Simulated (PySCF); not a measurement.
XPS shifts beside NMR shieldings

C4H6SSi.
Geometry (GFN2-xTB, Å), atoms numbered from 1 in this order:
```xyz
12
C4H6SSi angstrom
C      2.4941   -0.5312    0.2309
C      1.3988   -0.3004   -0.1955
C      0.0630   -0.0238   -0.6503
C     -0.9670   -1.0634   -0.1744
S     -2.3103   -0.0060    0.5098
Si    -0.8186    1.4956    0.1317
H      3.4616   -0.7370    0.5792
H      0.0698    0.0315   -1.7427
H     -1.3656   -1.6904   -0.9693
H     -0.5821   -1.6962    0.6233
H     -0.1946    2.0058    1.3432
H     -1.2479    2.5148   -0.8148
```

Binding energies: PySCF, delta-SCF UKS SCAN, pcX-2 on the ionised atom, pcseg-1 elsewhere, spin-free X2C. Shieldings: GIAO PBE0/pcSseg-1, non-relativistic, same geometry.

| atom | isotropic shielding (ppm) |
| --- | --- |
| C1 | 106.5 |
| C2 | 98.1 |
| C3 | 167.4 |
| C4 | 148.3 |

Problem. What are the C 1s binding energies of these atoms?

Solution. 
```tsv
atom	environment	C 1s (eV)	isotropic shielding (ppm)
C1	terminal alkyne carbon	289.94	106.5
C2	alkyne carbon	290.65	98.1
C3	sp3 carbon bound to silicon	291.23	167.4
C4	sp3 carbon bound to sulfur	291.34	148.3
```

Problem. Among the listed atoms, is the one with the highest binding energy also the least shielded?

Solution. No. The highest binding energy is at C4 (291.34 eV, shielding 148.3 ppm), the lowest shielding at C2 (98.1 ppm, 290.65 eV).

By binding energy: C1 < C2 < C3 < C4. By shielding: C2 < C1 < C4 < C3.

Spin contamination (⟨S²⟩ against 0.75 for a pure doublet) is marked for C 1s of C2 (0.85), which makes this value less certain. One conformer (not necessarily the lowest) at the GFN2-xTB geometry, without solvent, vibrations or thermal averaging.

Of two timed runs behind this (inputs of 12 atoms), the shorter needed 37 s of wall time and the longer 2.5 min, on one thread of Arm Neoverse N1. Among them: PBE0/pcSseg-1 NMR shielding, 37 s. The hosts were shared, so the times are rough.
